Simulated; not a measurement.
C2H5GaO, SMILES `C[C](=O)[GaH2]` at its PBE0-D4/def2-TZVP geometry, where that method's forces vanish. The species carries charge 0 and has multiplicity 1.

```xyz
9

C    -0.7979   -0.6459    1.0472
C     0.1010    0.2977    0.3217
O     0.5992    1.2709    0.8612
Ga    0.8264    0.4559   -1.5297
H    -0.3766   -1.6547    0.9963
H    -0.9314   -0.3432    2.0880
H    -1.7651   -0.6846    0.5364
H     2.2627   -0.1042   -1.7978
H     0.0816    1.4081   -2.5234
```

Question: What forces (eV/Å) does ωB97M-V/def2-TZVPP give on these atoms in the Gaussian-basis code of the program? (An estimate is asked.)

Answer: The calculation gave: 
```
C1  -0.156 -0.161  0.129
C2   0.026 -0.072 -0.230
O3   0.061  0.124  0.077
Ga4  0.089  0.097 -0.066
H5  -0.026  0.084  0.013
H6   0.015 -0.019 -0.083
H7   0.075  0.013  0.047
H8  -0.142  0.035  0.023
H9   0.058 -0.103  0.090
```

Wall-clock times of runs on this molecule (9 atoms): PBE0-D4/def2-TZVPP single point, 3.8 s; PBE0-D4/def2-TZVP vibrational analysis, 2.6 min. They ran on 2 threads of Arm Neoverse V2. The hosts were shared, so the times are rough. The program was a development build.
